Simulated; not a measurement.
Reactions of CH$_{6}$OSeSi (`C[Se][SiH2]O`).

Program: an electronic-structure code. Geometries: PBE0-D4/def2-TZVP. ΔE: electronic, gas phase. CCSD(T)/CBS adds triple-zeta CCSD(T) − MP2 to the extrapolated MP2 energy (def2 sets, frozen cores). This one scheme is used for every species. Functionals use def2-TZVPP. B3LYP here is the variant with VWN-RPA as its local correlation; programs differ in this. def2 core potentials past Kr. For Br, Se, W outer-core shells are correlated without core-valence functions, which leaves a few kJ/mol of doubt a bond. Scalar relativity is left out up to krypton. Each species was taken in one conformer, which may not be the lowest. Close contacts that the SMILES don't draw, and that count in the energies: Br···B 2.32 Å in `BCBr`.

| reaction | CCSD(T)/CBS(def2) (kcal/mol) |
| --- | --- |
| `C[Se][SiH2]O` + SiH₄ → `C[Se][SiH3]` + silanol | ? |
| `C[Se][SiH2]O` + `CC=N` → `C[Se]CC=N` + silanol | 24.4 |
| `C[Se][SiH2]O` + `[SiH3][SeH]` → `O[SiH2][Se][SiH3]` + `C[SeH]` | -2.4 |
| `C[Se][SiH2]O` + `O[Si](F)(Cl)Cl` → `O[SiH2]O[Si](F)(Cl)Cl` + `C[SeH]` | -15.6 |
| `C[Se][SiH2]O` + `COCCOC` → `CO[SiH2][Se]C` + `COCCO` | ? |
| `C[Se][SiH2]O` + `BCBr` → `B[Se]C` + `O[SiH2]CBr` | -4.1 |
| `C[Se][SiH2]O` + `[BH2][Zn][SiH3]` → `O[SiH2][Zn][SiH3]` + `B[Se]C` | -15.9 |
| `C[Se][SiH2]O` + H₂Se → `O[SiH2][SeH]` + `C[SeH]` | -0.7 |
| `C[Se][SiH2]O` + `[SiH3]S` → `C[Se][SiH2]S` + silanol | -1.1 |
| `C[Se][SiH2]O` + `[O]=[W](=[O])([OH])[F]` → `C[O][W](=[O])(=[O])[F]` + `O[SiH2][SeH]` | ? |

(1) Fill in the missing values. (Best estimate.)

Largest T1 diagnostic: 0.023, for `[O]=[W](=[O])([OH])[F]`.

Answers

(1) Computed: `C[Se][SiH2]O` + SiH₄ → `C[Se][SiH3]` + silanol: +2.1 kcal/mol; `C[Se][SiH2]O` + `COCCOC` → `CO[SiH2][Se]C` + `COCCO`: -0.5 kcal/mol; `C[Se][SiH2]O` + `[O]=[W](=[O])([OH])[F]` → `C[O][W](=[O])(=[O])[F]` + `O[SiH2][SeH]`: +8.1 kcal/mol.

Wall times of runs on species here (3 to 16 atoms): PBE0-D4/def2-TZVPP single point (25 runs), 0.45 to 7.5 s each on 2 to 4 threads, plus one NVIDIA H100 GPU for 3 of the runs; PBE0-D4/def2-TZVP vibrational analysis (17 runs), 4.5 s to 4 min each on 2 to 4 threads, plus one NVIDIA H100 GPU for one of the runs. They ran on various AMD EPYC, Arm Neoverse and Intel Xeon processors (where recorded). Some hosts and some GPUs were shared with other jobs. The program was a development build.
